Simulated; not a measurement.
Lr, 103 electrons, occupied as [Rn] 5f14 7s1.5 7p1.5 (fractional occupations, a model configuration).

Method: Dirac Kohn-Sham, PBE, spin-unpolarised, spherical densities, point nucleus; open shells fill j = l - 1/2 first; computed with a radial shooting solver on a logarithmic mesh with Libxc functionals.

Energy parts (hartree):
total: -37785.4315
kinetic: 50254.3950
electron-nucleus: -101270.7767
Hartree: 13826.3117
exchange-correlation: -595.3615

Orbitals (lengths in bohr, moments of r in powers of bohr; <r^-3> diverges for s and p1/2):
orbital  occ.  eigenvalue (hartree)  <r^-3>       <r^4>  small-component weight
1s1/2       2             -5653.891       -   1.034e-07                1.68e-01
2s1/2       2             -1104.504       -  0.00001317                4.06e-02
2p1/2       2             -1067.776       -   7.258e-06                4.07e-02
2p3/2       4             -816.1788   53700  0.00001721                3.25e-02
3s1/2       2             -288.3991       -   0.0004695                1.41e-02
3p1/2       2             -271.9094       -   0.0003903                1.41e-02
3p3/2       4             -212.2305   14010   0.0007290                1.16e-02
3d3/2       4             -187.7405    2522   0.0004476                1.15e-02
3d5/2       6             -176.5898    1800   0.0005295                1.10e-02
4s1/2       2             -78.14259       -    0.009048                5.34e-03
4p1/2       2             -70.51491       -    0.008975                5.23e-03
4p3/2       4             -54.09956    3935     0.01552                4.30e-03
4d3/2       4             -42.50502   681.0     0.01527                4.08e-03
4d5/2       6             -39.65401   470.7     0.01758                3.87e-03
4f5/2       6             -24.37714   123.8     0.01575                3.52e-03
4f7/2       8             -23.57138   113.9     0.01683                3.44e-03
5s1/2       2             -18.33933       -      0.1432                1.90e-03
5p1/2       2             -15.15280       -      0.1639                1.79e-03
5p3/2       4             -10.79436    1036      0.2881                1.42e-03
5d3/2       4              -6.24525   155.5      0.4303                1.19e-03
5d5/2       6              -5.60958   105.0      0.5063                1.11e-03
5f5/2       6              -0.56629   15.79       2.847                6.37e-04
5f7/2       8              -0.46883   13.99       3.446                6.03e-04
6s1/2       2              -2.68449       -       3.418                4.65e-04
6p1/2       2              -1.71854       -       5.442                3.75e-04
6p3/2       4              -1.03766   147.2       12.38                2.49e-04
7s1/2     1.5              -0.23706       -       248.6                5.19e-05
7p1/2     1.5              -0.09736       -       832.9                2.77e-05
7p3/2       0              -0.05768   8.547        2043                1.78e-05

The highest occupied level is 7p1/2 at -2.649 eV. Summed over all electrons, <r^2> = 99.76 bohr^2, which gives a Langevin (diamagnetic) susceptibility term of -79 x 10^-6 cm^3/mol. The density falls to 0.001 e/bohr^3 at r = 5.31 bohr.

The run behind this took 0.27 s of wall time on one thread (processor not recorded).
